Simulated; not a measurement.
C₂H₆OSiZn (`O[SiH]1C[CH2][Zn]1`). Total charge 0; spin multiplicity 1.

Z-matrix (Å, degrees):
```
C
Si 1 1.957
Zn 1 2.548 2 62.6
C 1 1.524 2 115.0 3 10.4
H 1 1.094 2 104.0 3 -111.9
H 1 1.097 2 105.3 3 134.4
O 2 1.657 1 111.7 3 124.8
H 2 1.504 1 110.2 3 -117.1
H 4 1.087 1 114.6 2 -131.2
H 4 1.089 1 113.8 2 101.2
H 7 0.958 2 116.8 1 120.9
```

Task: What are the harmonic wavenumbers in cm⁻¹ at PBE0-D4/def2-TZVP (finite differences of forces, unscaled)? (Estimate.)

Result: the program gave: 74, 133, 181, 232, 257, 328, 502, 547, 585, 622, 699, 778, 843, 928, 943, 967, 1009, 1091, 1230, 1410, 1448, 2114, 3029, 3098, 3108, 3175, 3924.

Task: Is this a minimum?

Result: Yes, all 27 modes are real.

Task: Give the ideal-gas thermochemistry at 298.15 K and 1 bar (rigid rotor, harmonic oscillator; point group C1, symmetry number 1).

Result: Zero-point energy 198.9 kJ/mol; H(298) − E = 221.0 kJ/mol; entropy 359.4 J/(mol·K), of which translation 170.4, rotation 116.0, vibration 73.0; G(298) − E = 113.9 kJ/mol. Modes under 100 cm⁻¹ are hindered rotations or soft bends, so the harmonic entropy is rough.

Task: And at 400, 500, 600, 800 and 1000 K?

Result: 
```
T (K)  H − E (kJ/mol)  S (J/mol/K)  G − E (kJ/mol)
  400           234.1        396.9            75.3
  500           248.9        429.9            33.9
  600           265.2        459.6           -10.6
  800           301.2        511.2          -107.8
 1000           340.5        555.0          -214.5
```

Wall times of runs on this molecule (11 atoms): PBE0-D4/def2-TZVP relaxation, 2.1 min; PBE0-D4/def2-TZVP vibrational analysis, 3.3 min. They ran on 4 threads of AMD EPYC 7B13. The hosts were shared, and the program was a development build.
